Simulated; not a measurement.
C3H7O2, doublet, at a GFN2-xTB geometry. Base run: PBE0/3-21G.

Geometry (Å):
```xyz
12

C      1.9902     0.4047     0.0123
O      1.1231    -0.6226    -0.3985
C     -0.1677    -0.2381    -0.6749
C     -1.0535    -0.0549     0.6618
O     -2.2416     0.3709     0.3579
H      2.0042     1.2273    -0.7108
H      1.6937     0.8015     0.9915
H      2.9813    -0.0375     0.0912
H     -0.6412    -1.0456    -1.2349
H     -0.2316     0.7059    -1.2278
H     -1.0152    -1.0189     1.2069
H     -0.4571     0.7105     1.2128
```
Charge 0, spin multiplicity 2.
Orbitals are unrestricted.
All else is at the program's defaults.
Base energy -267.08794 Eh.

Variants of this job, named by their change:

| change | ΔE vs base (kcal/mol) |
|---|---|
| base | 0.000 |
| forces = on | 0.000 |
| point_charge = charge:1.0 position_ang:-2.3107, 1.8695, 4.6983 | -2.16 |
| final_grid = 10, 20, 41 | 0.000 |
| point_charge = charge:0.5 position_ang:-4.1805, -2.8826, 1.668 | -2.87 |
| fitting.mean_field = cc-pVTZ-JKFIT | -0.064 |
| final_grid = 14, 28, 59 | 0.001 |
| final_grid = 6, 12, 29 | 0.012 |
| nuclear_model = gaussian | 0.017 |
| accuracy = high | 0.014 |
| fitting.mean_field = def2-universal-JKFIT | -0.053 |
